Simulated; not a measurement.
Neutral thorium, 90 electrons, occupied as [Rn] 6d2 7s2 (the NIST ground configuration).

Calculated with a radial shooting solver on a logarithmic mesh with Libxc functionals: Dirac Kohn-Sham, BLYP, spin-unpolarised, spherical densities, point nucleus; open shells fill j = l - 1/2 first.

Energy parts (hartree):
| part | energy |
|---|---|
| total | -26537.8100 |
| kinetic | 32192.4989 |
| electron-nucleus | -68199.6113 |
| Hartree | 9930.1250 |
| exchange-correlation | -460.8226 |

Orbitals (lengths in bohr, moments of r in powers of bohr; r(max) is where P^2 peaks):
orbital  occ.  eigenvalue (hartree)   <1/r>    r(max)  small-component weight
1s1/2       2             -4036.016   118.3  0.008434                1.21e-01
2s1/2       2             -747.5484   29.76   0.05016                2.84e-02
2p1/2       2             -720.1734   29.65   0.03601                2.85e-02
2p3/2       4             -593.9118   22.22   0.04469                2.43e-02
3s1/2       2             -187.2832   10.84    0.1414                9.73e-03
3p1/2       2             -174.8856   10.74    0.1311                9.67e-03
3p3/2       4             -145.9661   8.775    0.1484                8.44e-03
3d3/2       4             -126.2374   8.679    0.1144                8.33e-03
3d5/2       6             -120.3067   8.275    0.1190                8.02e-03
4s1/2       2             -47.04885   4.640    0.3153                3.49e-03
4p1/2       2             -41.51017   4.526    0.3116                3.39e-03
4p3/2       4             -34.05601   3.850    0.3455                2.91e-03
4d3/2       4             -25.20588   3.667    0.3337                2.71e-03
4d5/2       6             -23.82825   3.525    0.3436                2.59e-03
4f5/2       6             -12.21905   3.248    0.2941                2.25e-03
4f7/2       8             -11.86788   3.195    0.2985                2.20e-03
5s1/2       2             -10.33998   2.038    0.6606                1.09e-03
5p1/2       2              -8.23346   1.925    0.6818                1.00e-03
5p3/2       4              -6.52365   1.678    0.7537                8.41e-04
5d3/2       4              -3.45004   1.452    0.8217                6.56e-04
5d5/2       6              -3.19882   1.401    0.8458                6.21e-04
6s1/2       2              -1.66103  0.8647     1.413                2.68e-04
6p1/2       2              -1.05481  0.7646     1.546                2.14e-04
6p3/2       4              -0.76673  0.6627     1.734                1.68e-04
6d3/2       2              -0.11251  0.4191     2.389                6.70e-05
6d5/2       0              -0.09391  0.3952     2.503                5.96e-05
7s1/2       2              -0.15323  0.3071     3.529                3.68e-05

The highest occupied level is 6d3/2 at -3.062 eV. For comparison, the ionisation energy in NIST's Atomic Spectra Database is 6.307 eV (measured). In exact Kohn-Sham theory the highest level is minus the ionisation energy, but local and semilocal functionals leave it too shallow, through self-interaction and a potential that decays too fast; potentials with the right tail come closer. Summed over all electrons, <r^2> = 110.4 bohr^2, which gives a Langevin (diamagnetic) susceptibility term of -87.5 x 10^-6 cm^3/mol.

Beside tabulated values, note that spin-unpolarised runs miss the spin-polarisation part of the exchange energy of open shells.

Time and hardware: the run behind this needed 0.21 s (wall time) on one thread (processor not recorded).
